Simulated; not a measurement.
Cd IV, 45 electrons, occupied as [Ar] 3d10 4s2 4p5 4d9 5s1 (not the ground configuration).

Method: Dirac Kohn-Sham, PBE, spin-unpolarised, spherical densities, point nucleus; open shells fill j = l - 1/2 first; computed with a radial shooting solver on a logarithmic mesh with Libxc functionals.

Energy parts (eV):
total: -152141.455
kinetic: 159552.780
electron-nucleus: -367227.624
Hartree: 59700.079
exchange-correlation: -4166.689

Orbitals (lengths in bohr, moments of r in powers of bohr):
orbital  occ.  eigenvalue (eV)     <r^2>
1s1/2       2        -26556.03  0.001250
2s1/2       2        -3979.948   0.02037
2p1/2       2        -3708.272   0.01520
2p3/2       4        -3515.770   0.01651
3s1/2       2        -778.2524    0.1467
3p1/2       2        -669.3730    0.1419
3p3/2       4        -634.9758    0.1507
3d3/2       4        -442.3372    0.1316
3d5/2       6        -435.3456    0.1342
4s1/2       2        -148.4412    0.8559
4p1/2       2        -113.0983    0.9721
4p3/2       3        -107.0470     1.033
4d3/2       4         -51.9374     1.557
4d5/2       5         -51.1068     1.590
5s1/2       1         -34.4931     5.474

The highest occupied level is 5s1/2 at -34.493 eV. The density falls to 0.001 e/bohr^3 at r = 3.42 bohr. Summed over all electrons, <r^2> = 29.06 bohr^2, which gives a Langevin (diamagnetic) susceptibility term of -23 x 10^-6 cm^3/mol.

Run time: the calculation behind this took 0.17 s on one thread of Arm Neoverse N1. The host was shared with other jobs, which can slow a run.
